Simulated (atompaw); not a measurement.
**Gd: variants of one PAW (atompaw) potential**

Base potential:

- Element: gadolinium (Gd)
- Generator: atompaw 4.2.0.5
- Type: PAW
- Functional: PBEsol
- Relativity: scalar-relativistic
- Frozen core: [Kr] 4d10 4f7
- Valence charge: 11
- Reference configuration: 5s2 5p6 5d1 6s2 6p0
- Partial waves: 5s (bound): rc 2.20 bohr; 6s (bound): rc 2.50 bohr; 5p (bound): rc 1.65 bohr; 6p (bound, empty): rc 2.80 bohr; 5d (bound): rc 2.80 bohr; 5d channel at 0.7 Ry: rc 2.80 bohr
- Local potential: bessel scheme, radius 2.15 bohr
- Core correction: smooth core density matched at 2.05 bohr
- Augmentation charge: gaussian compensation charge, radius 2.40 bohr; PAW radius 2.80 bohr; waves and projectors: custom polynom vanderbiltortho

Cutoffs, loose and tight: the cutoffs (Ry, on a coarse ladder) from which the occupation-weighted sum of valence levels, in a spherical-Bessel basis at the reference potential, stays within 10 and 1 mRy of its value at 400 Ry. They see the waves, projectors and local potential, not the compensation charge or the core. A dash means not determined.

```tsv
change	outcome	cutoff, loose	cutoff, tight	bound ghosts
base	generated	18 Ry	35 Ry	none
augmentation gaussian compensation charge, radius 2.40 bohr; PAW radius 2.80 bohr; waves and projectors: custom rrkj gramschmidtortho	failed: atompaw: The overlap operator has at least one negative eigenvalue!	–	–	–
core [Kr] 4d10, valence charge 18; reference 4f7 5s2 5p6 5d1 6s0 6p0; waves now 5s (bound): rc 2.40 bohr; 6s (bound): rc 1.90 bohr; 5p (bound): rc 2.35 bohr; 6p (bound): rc 3.00 bohr; 5d (bound): rc 3.00 bohr; 5d channel at -0.45 Ry: rc 3.00 bohr; 4f (bound): rc 1.45 bohr; 4f channel at 3.5 Ry: rc 1.45 bohr; local potential bessel scheme, radius 2.70 bohr; core correction smooth core density matched at 1.70 bohr; augmentation gaussian compensation charge, radius 2.25 bohr; PAW radius 3.00 bohr; waves and projectors: custom polynom vanderbiltortho	generated	90 Ry	160 Ry	none
all radii scaled by about 1.31 (s 2.88, p 2.16, d 3.68 bohr); local potential bessel scheme, radius 2.82 bohr; augmentation gaussian compensation charge, radius 3.14 bohr; PAW radius 3.68 bohr; waves and projectors: custom polynom vanderbiltortho; core correction smooth core density matched at 2.68 bohr	generated	15 Ry	30 Ry	none
wave 5d channel at 0.7 Ry: rc 2.80 bohr becomes 5d channel at -0.11 Ry: rc 2.80 bohr	generated	18 Ry	35 Ry	none
augmentation gaussian compensation charge, radius 1.40 bohr; PAW radius 2.80 bohr; waves and projectors: custom polynom vanderbiltortho	generated, no UPF (negative core plus compensation charge)	18 Ry	35 Ry	none
local potential bessel scheme, radius 1.62 bohr	generated	18 Ry	35 Ry	none
augmentation besselshape compensation charge, radius 2.40 bohr; PAW radius 2.80 bohr; waves and projectors: custom polynom vanderbiltortho	generated	18 Ry	35 Ry	none
reference 5s2 5p6 5d1 6s0 6p0	generated	18 Ry	35 Ry	none
wave 5s (bound): rc 2.20 bohr becomes 5s (bound): rc 2.28 bohr	generated	18 Ry	35 Ry	none
wave 5s (bound): rc 2.20 bohr becomes 5s (bound): rc 1.52 bohr	generated	30 Ry	45 Ry	none
```

(1) What comes out with this change to the base: augmentation gaussian compensation charge, radius 2.40 bohr; PAW radius 2.80 bohr; waves and projectors: modrrkj vanderbiltortho?

Results:

(1) outcome: generated; cutoff, loose: 18 Ry; cutoff, tight: 30 Ry; bound ghosts: none.

Run times: 12 timed runs behind this (1 unconverged or failed) lasted 7.7 to 14 s of wall time each (median 13 s), on one thread (processor not recorded).
